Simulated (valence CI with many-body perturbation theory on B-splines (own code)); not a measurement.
## Forbidden lines of Hs27+

Method: valence CI with perturbative core correlation (CI+MBPT): three valence electrons over a frozen Dirac-Fock core [Xe] 4f14 5d10, radial functions for each j: 8 s, 8 p, 9 d, 9 f, 6 g, 3 h, 2 i, with the one-electron correlation potential Σ1, the two-electron term Σ2, the three-electron term Σ3, Breit, model QED; selected CI, second order for the rest (own B-spline code, finite nucleus).

No measured spectrum was set against this ion. As an estimate, large intervals hold to a few tenths of a per cent, small ones and those within an open d or f shell to about a per cent. Core correlation moves these levels by up to 10000 cm⁻¹, and in measured spectra 5 to 20 % of such shifts remained as error; rates that hang on mixing are uncertain with them. The start configuration was taken from a lighter ion of the sequence.

Lines 51 to 95 of 95 in falling wavelength, among levels below 185260 cm⁻¹, chosen from the decays that carry over 1 % of a level's rate. Wavelengths and rates use the calculated energies. Weak lines are less certain than strong ones. Lines between different terms over intervals too small for the method are left out, as are lines whose strength nearly cancels. The highest levels of a list are the least certain.

Levels are named by their leading jj configuration (3d3/2^4 stands for four electrons in 3d with j = 3/2), which in mixed levels can hold well under half, so a name can repeat and another be missing. Letters in brackets count levels of one name in rising energy.

```tsv
λ vac (nm)	Upper	Lower	Type	A (s⁻¹)	Branch %
187.9	(5f5/2 5f7/2^2) J=11/2 [a]	(5f5/2^2 5f7/2) J=13/2	M1	2.14e+02	4.8
184.0	(5f7/2^2 6s) J=5/2	(5f5/2 5f7/2 6s) J=5/2 [b]	M1	2.02e+03	2.0
183.4	(5f5/2 5f7/2^2) J=3/2 [a]	(5f5/2^2 5f7/2) J=3/2 [a]	M1	3.18e+03	14.7
182.8	(5f7/2^3) J=3/2	(5f5/2 5f7/2^2) J=5/2 [a]	M1	1.90e+03	4.4
181.9	(5f5/2 5f7/2^2) J=3/2 [a]	(5f5/2^2 5f7/2) J=5/2 [a]	M1	4.89e+02	2.3
179.1	(5f5/2 5f7/2^2) J=9/2 [a]	(5f5/2^2 5f7/2) J=9/2 [a]	M1	2.68e+03	19.3
176.5	(5f5/2 5f7/2 6s) J=9/2 [a]	(5f5/2^2 6s) J=7/2	M1	2.07e+03	60.4
175.4	(5f7/2^2 6s) J=9/2	(5f5/2 5f7/2 6s) J=7/2 [a]	M1	1.12e+03	3.8
173.5	(5f5/2 5f7/2 6s) J=9/2 [b]	(5f5/2^2 6s) J=9/2	M1	8.00e+02	1.6
172.3	(5f5/2 5f7/2^2) J=13/2 [a]	(5f5/2^2 5f7/2) J=11/2 [a]	M1	4.52e+03	91.9
170.2	(5f7/2^2 6s) J=7/2	(5f5/2 5f7/2 6s) J=5/2 [a]	M1	1.75e+03	1.7
170.2	(5f5/2 5f7/2 6s) J=7/2 [a]	(5f5/2^2 6s) J=7/2	M1	3.13e+02	2.4
169.2	(5f7/2^2 6s) J=9/2	(5f5/2 5f7/2 6s) J=9/2 [a]	M1	5.19e+02	1.7
168.0	(5f5/2^2 5f7/2) J=9/2 [a]	(5f5/2^3) J=9/2	M1	1.96e+03	78.2
166.2	(5f7/2^2 6s) J=11/2	(5f5/2 5f7/2 6s) J=9/2 [b]	M1	1.13e+03	1.2
165.2	(5f5/2 5f7/2^2) J=5/2 [a]	(5f5/2^2 5f7/2) J=7/2 [a]	M1	7.75e+02	3.8
164.8	(5f5/2 5f7/2^2) J=11/2 [a]	(5f5/2^2 5f7/2) J=9/2 [a]	M1	1.59e+03	35.5
164.8	(5f5/2 5f7/2^2) J=13/2 [b]	(5f5/2^2 5f7/2) J=15/2	M1	2.32e+02	3.9
162.4	(5f5/2 5f7/2^2) J=5/2 [b]	(5f5/2^2 5f7/2) J=5/2 [b]	M1	2.25e+03	2.4
161.9	(5f5/2 5f7/2^2) J=5/2 [b]	(5f5/2^2 5f7/2) J=3/2 [b]	M1	1.11e+03	1.2
160.4	(5f5/2^2 5f7/2) J=7/2 [c]	(5f5/2 6s^2) J=5/2	M1	6.18e+02	1.3
160.3	(5f5/2 5f7/2^2) J=5/2 [a]	(5f5/2^2 5f7/2) J=3/2 [a]	M1	8.57e+02	4.2
159.9	(5f7/2^3) J=3/2	(5f5/2 5f7/2^2) J=3/2 [a]	M1	3.21e+03	7.5
159.6	(5f7/2^3) J=15/2	(5f5/2 5f7/2^2) J=13/2 [a]	M1	3.79e+03	46.6
159.3	(5f7/2^3) J=9/2	(5f5/2 5f7/2^2) J=9/2 [a]	M1	1.78e+03	1.6
159.2	(5f5/2 5f7/2^2) J=5/2 [a]	(5f5/2^2 5f7/2) J=5/2 [a]	M1	3.13e+02	1.5
158.6	(5f5/2 5f7/2 6s) J=5/2 [b]	(5f5/2^2 6s) J=5/2	M1	1.56e+03	7.3
157.6	(5f7/2^2 6s) J=13/2	(5f5/2 5f7/2 6s) J=11/2 [a]	M1	2.55e+03	7.4
157.0	(5f5/2^2 5f7/2) J=1/2	(5f5/2^3) J=3/2	M1	1.50e+03	23.6
156.0	(5f5/2^2 5f7/2) J=5/2 [b]	(5f5/2^3) J=3/2	M1	8.50e+02	31.6
155.4	(5f5/2 5f7/2^2) J=17/2	(5f5/2^2 5f7/2) J=15/2	M1	1.26e+03	92.8
150.7	(5f5/2 5f7/2 6s) J=9/2 [b]	(5f5/2^2 6s) J=7/2	M1	1.03e+03	2.0
149.6	(5f5/2 5f7/2^2) J=9/2 [c]	(5f5/2^2 5f7/2) J=9/2 [b]	M1	5.72e+02	1.3
144.0	(5f7/2^3) J=11/2	(5f5/2 5f7/2^2) J=9/2 [a]	M1	1.37e+03	1.4
143.6	(5f5/2^2 5f7/2) J=7/2 [a]	(5f5/2^3) J=9/2	M1	4.46e+02	57.1
143.5	(5f5/2 5f7/2 6s) J=3/2 [a]	(5f5/2^2 6s) J=3/2	M1	1.20e+03	3.6
143.3	(5f5/2 5f7/2^2) J=9/2 [a]	(5f5/2^2 5f7/2) J=11/2 [a]	M1	5.35e+02	3.8
143.1	(5f7/2^2 6s) J=11/2	(5f5/2 5f7/2 6s) J=9/2 [a]	M1	2.20e+03	2.3
141.4	(5f5/2 5f7/2^2) J=5/2 [b]	(5f5/2^2 5f7/2) J=7/2 [b]	M1	1.04e+03	1.1
136.5	(5f5/2 5f7/2^2) J=9/2 [c]	(5f5/2^2 5f7/2) J=11/2 [b]	M1	7.46e+02	1.7
136.2	(5f5/2 5f7/2^2) J=13/2 [b]	(5f5/2^2 5f7/2) J=13/2	M1	5.76e+02	9.8
136.0	(5f5/2 5f7/2^2) J=7/2 [c]	(5f5/2^2 5f7/2) J=5/2 [b]	M1	1.33e+03	1.3
134.0	(5f5/2 5f7/2^2) J=11/2 [a]	(5f5/2^2 5f7/2) J=11/2 [a]	M1	5.77e+02	12.9
126.7	(5f5/2^2 5f7/2) J=7/2 [b]	(5f5/2^3) J=9/2	M1	5.52e+01	1.8
112.2	(5f5/2^2 5f7/2) J=11/2 [b]	(5f5/2^3) J=9/2	M1	9.68e+01	2.8
```

Cost: a run of the calculation behind this took 2.9 min of wall time on one thread of Intel Xeon Platinum 8488C (Sapphire Rapids). The host was shared, so the time is rough.
